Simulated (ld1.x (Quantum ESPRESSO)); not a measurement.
## LDA (PZ) RRKJ dataset for potassium (K), non-relativistic all-electron reference.

Input for ld1.x (Quantum ESPRESSO) 7.5:

```
&input
   title='K', zed=19., rel=0, dft='PZ', iswitch=3,
   config='[Ar] 3d-2 4s1 4p0',
   nld=3, rlderiv=2.25, eminld=-5.0, emaxld=5.0, deld=0.02
 /
 &inputp
   pseudotype=2, tm=.false., rho0=0.02, lloc=1,
   nlcc=.true., new_core_ps=.true.,
   file_pseudopw='K.UPF', file_wfcaegen='ae.wfc', file_wfcncgen='nc.wfc', file_beta='beta', file_chi='chi'
 /
3
3S  1  0   2.00   0.00  2.05  2.05  0.0
3D  3  2  -2.00   0.10  1.80  1.80  0.0
3P  2  1   6.00   0.00  1.20  1.20  0.0
 &test
   configts(1)='3s2 3p6 4s1 4p0'
 /
```

Command:

```bash
ld1.x < K.in > K.out
```

The program printed (shortened: banner, matrices, multipoles, cross overlaps and the repeated all-electron block are left out):

```
Program LD1 v.7.5
     --------------------------- All-electron run ----------------------------

     K

     atomic number is 19.00
     dft =PZ   lsd =0 sic =0 latt =0  beta=0.20 tr2=1.0E-14
     Exchange-correlation= PZ
                           (   1   1   0   0   0   0   0)
     mesh =1165 r(mesh) = 100.03909 a.u. xmin = -7.00 dx = 0.01250
     1 Ry =  13.60569312 eV

     n l     nl                  e(Ry)          e(Ha)          e(eV)
     1 0     1S 1( 2.00)      -256.8316      -128.4158     -3494.3722
     2 0     2S 1( 2.00)       -25.6781       -12.8390      -349.3681
     2 1     2P 1( 6.00)       -20.5679       -10.2840      -279.8408
     3 0     3S 1( 2.00)        -2.5629        -1.2815       -34.8701
     3 1     3P 1( 6.00)        -1.3868        -0.6934       -18.8689
     4 0     4S 1( 1.00)        -0.1779        -0.0890        -2.4207
     4 1     4P 1( 0.00)        -0.0622        -0.0311        -0.8464

     final scf error:  4.3E-15 reached in  26 iterations

     Etot =   -1196.382975 Ry,    -598.191488 Ha,  -16277.619619 eV

     Ekin =    1194.338574 Ry,     597.169287 Ha,   16249.804127 eV
     Encl =   -2842.184400 Ry,   -1421.092200 Ha,  -38669.888747 eV
     Eh   =     514.743565 Ry,     257.371783 Ha,    7003.442987 eV
     Exc  =     -63.280715 Ry,     -31.640357 Ha,    -860.977986 eV

     normalization and overlap integrals

     s(1S/1S) =  1.000000  <r> =   0.0817  <r2> =    0.0090  r(max) =   0.0540
     s(2S/2S) =  1.000000  <r> =   0.3914  <r2> =    0.1816  r(max) =   0.3224
     s(2P/2P) =  1.000000  <r> =   0.3520  <r2> =    0.1536  r(max) =   0.2640
     s(3S/3S) =  1.000000  <r> =   1.2770  <r2> =    1.8923  r(max) =   1.0839
     s(3P/3P) =  1.000000  <r> =   1.4389  <r2> =    2.4686  r(max) =   1.1538
     s(4S/4S) =  1.000000  <r> =   4.9186  <r2> =   27.9841  r(max) =   4.0272
     s(4P/4P) =  1.000000  <r> =   6.9340  <r2> =   55.9343  r(max) =   5.7148

     ------------------------ End of All-electron run ------------------------

     --------------------- Generating NC pseudopotential ---------------------

      Generating local pot.: lloc=1, matching radius rcloc =   1.2000

      Computing core charge for nlcc:

       r > 0.66 : true rho core
      Core charge pseudized with two Bessel functions
      Integrated core pseudo-charge :   6.71

      Wfc   3S  rcut= 2.025  Estimated cut-off energy=       12.97 Ry
      Using 4 Bessel functions for this wfc, rho(0) = 0.020
      This function has    0 nodes for 0 < r <    2.025

      Wfc   3D  rcut= 1.787  Estimated cut-off energy=       71.75 Ry
      This function has    0 nodes for 0 < r <    1.787

     ------------------- End of pseudopotential generation -------------------

     Computing logarithmic derivative in   2.25203
     Message from routine compute phi:
     negative determinant

      ld=  -0.058933 f2ae  0.069542 faenor  0.442218
     Computing logarithmic derivative in   2.25203
     Computing the partial wave expansion
     R is outside the sphere for l=    0 j= 0.00
       no projector for channel:   1
     R is outside the sphere for l=    2 j= 0.00

     ---------------------- Testing the pseudopotential ----------------------

     K

     atomic number is 19.00   valence charge is  9.00
     dft =PZ   lsd =0 sic =0 latt =0  beta=0.20 tr2=1.0E-14
     mesh =1165 r(mesh) = 100.03909 xmin = -7.00 dx = 0.01250

     n l     nl             e AE (Ry)        e PS (Ry)    De AE-PS (Ry)
     1 0     3S   1( 2.00)       -2.56290       -2.56290        0.00000
     2 1     3P   1( 6.00)       -1.38684       -1.38684        0.00000
     2 0     4S   1( 1.00)       -0.17792       -0.17721       -0.00071
     3 1     4P   1( 0.00)       -0.06221       -0.06228        0.00008

     eps = 3.6E-15  iter = 18

     Etot =   -1196.382975 Ry,    -598.191488 Ha,  -16277.619619 eV
     Etotps =   -73.261116 Ry,     -36.630558 Ha,    -996.768268 eV

     Ekin =      20.099806 Ry,      10.049903 Ha,     273.471787 eV
     Encl =    -113.654423 Ry,     -56.827212 Ha,   -1546.347203 eV
     Ehrt =      45.148077 Ry,      22.574039 Ha,     614.270881 eV
     Ecxc =     -26.172224 Ry,     -13.086112 Ha,    -356.091250 eV
     (Ecc =     -16.701000 Ry,      -8.350500 Ha,    -227.228679 eV)
     Epseu=       1.317648 Ry,       0.658824 Ha,      17.927516 eV

     ---------------------- End of pseudopotential test ----------------------
```

ld1.x takes every shell without a wave as core, so the model core holds the 4s electrons as well and exchange and correlation see them twice. This cancels in the reference configuration, but the file is broken for other ones, and its errors say nothing about a proper core correction.

Generation and configuration tests took about 0.77 s on one core of a shared server CPU.
